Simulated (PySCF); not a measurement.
## Fr⁶²⁺: ionisation energy

Fr⁶²⁺ [Ar] 3d7 (4F) → Fr⁶³⁺ [Ar] 3d6 (5D), as a difference of total energies. Computed with PySCF 2.14 in an uncontracted even-tempered set (17 s from 17 bohr⁻², ratio 2.5; 13 p from 23 bohr⁻², ratio 2.5; 7 d from 23 bohr⁻², ratio 2.5; 4 f from 89 bohr⁻², ratio 2.7; 3 g from 130 bohr⁻², ratio 2.7), with scalar relativity by spin-free X2C-1e. Correlated levels: outer shells: [Ne] frozen; virtual orbitals above 40 to 60 times the deepest correlated orbital energy dropped. The calculations carry no spin-orbit coupling.

```tsv
method	ionisation energy (eV)
UHF	6901.4
LDA	6899.5
PBE	6901.3
PBE0	6901.9
r2SCAN	6903.9
MN15	6882.3
B97-3	6901.9
MP2 (outer shells)	6902.6
SCS-MP2 (outer shells)	6902.8
```

Spin-orbit coupling is strong in these open shells (close to jj coupling). The scalar numbers leave it out and a first-order estimate fails, so it can dominate the gap to the real levels.

Breit and QED terms and the two-electron picture change are absent.

For comparison: 6849 ± 15 eV (theoretical estimate listed by NIST; NIST Atomic Spectra Database, ionization energies).
